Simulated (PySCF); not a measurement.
## Checking a proposed structure

A compound C5H13N3Si2 gives the data below (simulated from a calculation) and was assigned the structure `C[Si](C)(C)n1ncc([SiH3])n1`.

13C{1H} NMR (computed): δ 165.4 (C), 152.9 (CH), 0.1 (CH3, 3C).

1H NMR (400 MHz, computed): δ 8.08 (s, 1H), 4.55 (s, 3H), 0.48 (s, 9H).

- shieldings: GIAO PBE0/pcSseg-1
- GFN2-xTB geometry
- run in PySCF 2.14.0 with density-fitted response routines
- no solvent model, no relativistic terms, a single conformation, equivalent nuclei averaged

Shifts are taken against calculated references (same method and geometry level): TMS for 1H and 13C.

Question: Compare with the shifts computed for the proposed structure, pairing carbons in order of shift.

Answer: Numbering as in the mapped SMILES `[CH3:1][Si:2]([CH3:3])([CH3:4])[n:5]1[n:6][cH:7][c:8]([SiH3:9])[n:10]1`. Each H is labelled by its parent atom.

```csv
atom,computed for proposal,given list,difference
C7,149.1,165.4,-16.3
C8,140.9,152.9,-12.0
C1,0.3,0.1,+0.2
C3,0.3,0.1,+0.2
C4,0.3,0.1,+0.2
```

The rms difference is 9.0 ppm and the largest -16.3 ppm at C7 (aromatic CH next to a ring nitrogen). The carbon types in order of shift don't match either: CH, C, CH3, CH3, CH3 for the proposal against C, CH, CH3, CH3, CH3 in the data. The proposal doesn't fit.

Question: Which isomer fits?

Answer: SMILES C[Si](C)(C)n1cnc([SiH3])n1.

1. Carbon types of the structure: 1 × C, 1 × CH, 3 × CH3, leaving 3 H on heteroatoms.
2. δC 165.4: substituted aromatic carbon next to a ring nitrogen.
3. δC 152.9: aromatic CH between two ring heteroatoms.
4. δH 8.08: hydrogen on an aromatic CH between two ring heteroatoms; the ring current deshields protons in the ring plane.
5. δH 0.48: hydrogen on a methyl carbon bonded to Si; an electropositive neighbour shields it, as in TMS itself.

Other isomers checked: C[Si](C)(C)n1nncc1[SiH3] (rms 11.8 ppm).

The data come from this structure; uniqueness wasn't tested.

Shifts are as computed. Against solution values, carbons near 30 ppm lie about +3 ppm off and those near 130 ppm about +5 ppm. Of 1211 compounds with measured shifts, 218 miss one by over three times the rms of a fit or turn the order of signals round; such compounds aren't used in these exercises. Multiplicities follow the n + 1 count of equivalent neighbours, as no J values were calculated; m marks all less simple cases, F and P coupling included.

Run times: 3 timed runs behind this (PBE0/pcSseg-1 NMR shielding; inputs of 23 atoms) took 42 s to 2.9 min of wall time each, on one thread of Arm Neoverse V1 (where recorded). Some hosts were shared, so the times are rough.
